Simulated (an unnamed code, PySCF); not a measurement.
C₂H₈BClSi (SMILES CB(C)[SiH2]Cl), singlet, at a GFN2-xTB geometry. Base run: CASSCF(4,6)/STO-3G (PySCF).

The PySCF input:
```python
from pyscf import gto, scf, mcscf
import numpy

mol = gto.M(
    atom='''
Si    0.678053    0.096077   -0.793572
Cl    1.746309    0.503938    0.910975
B    -1.175477   -0.310254   -0.254570
C    -2.206870    0.857857   -0.031109
C    -1.632153   -1.795723   -0.009667
H     1.443725   -0.974279   -1.451147
H     0.883891    1.281015   -1.641195
H    -1.763793    1.744924    0.419357
H    -2.572543    1.178493   -1.009352
H    -3.082622    0.581588    0.553406
H    -2.710887   -1.940722    0.008663
H    -1.262763   -2.096280    0.973826
H    -1.203484   -2.508289   -0.712617
''',
    basis='sto-3g',
    charge=0,
    spin=0,
    verbose=4,
)

mf = scf.RHF(mol)
mf.kernel()
mc = mcscf.CASSCF(mf, 6, 4)
mc.fix_spin_(ss=0.0)
mc.kernel()
occ = numpy.linalg.eigvalsh(mc.fcisolver.make_rdm1(mc.ci, mc.ncas, mc.nelecas))[::-1]
ss = mc.fcisolver.spin_square(mc.ci, mc.ncas, mc.nelecas)[0]
print('natural occupations', occ.round(4), ' <S^2>', round(ss, 4))
```

Programs used: unnamed code, PySCF; a row that names a program was run with it.

Variants of this job, named by their change:

```csv
change,ΔE vs base (kcal/mol),natural occupations,<S^2> of the state
base,0.000,1.99 1.98 0.02 0.01 0.00 0.00,0.00
state_average = 2 states,-0.610,-,-
"active space = 6 electrons, 4 orbitals",7.24,2.00 2.00 1.98 0.02,0.00
"active space = 10 electrons, 9 orbitals",[?],[?],0.00
fix_spin_ = off,0.000,1.99 1.98 0.02 0.01 0.00 0.00,0.00
"code = unnamed; correction = SC-NEVPT2, all electrons",-103.4,-,-
"active space = 6 electrons, 5 orbitals",[?],[?],0.00
orbitals = fixed (CASCI),12.87,2.00 2.00 0.00 0.00 0.00 0.00,0.00
conv_tol = 1e-5,0.408,1.99 1.98 0.02 0.01 0.00 0.00,0.00
code = unnamed,[?],-,-
correction = SC-NEVPT2,-101.4,1.99 1.98 0.02 0.01 0.00 0.00,0.00
```

### Question
Complete the blanks.

### Answer

- active space = 10 electrons, 9 orbitals, ΔE vs base (kcal/mol): -19.01
- active space = 10 electrons, 9 orbitals, natural occupations: 2.00 1.99 1.99 1.98 1.97 0.03 0.02 0.02 0.01
- active space = 6 electrons, 5 orbitals, ΔE vs base (kcal/mol): 1.05
- active space = 6 electrons, 5 orbitals, natural occupations: 2.00 1.99 1.98 0.02 0.01
- code = unnamed, ΔE vs base (kcal/mol): -6.82

Active orbitals are taken around the Fermi level unless the row says otherwise; CASSCF can end in different local minima, and two programs can end on different orbitals. State-averaged rows give the lowest state.

The unnamed code warned in this series: other orbitals give a lower active-space energy.
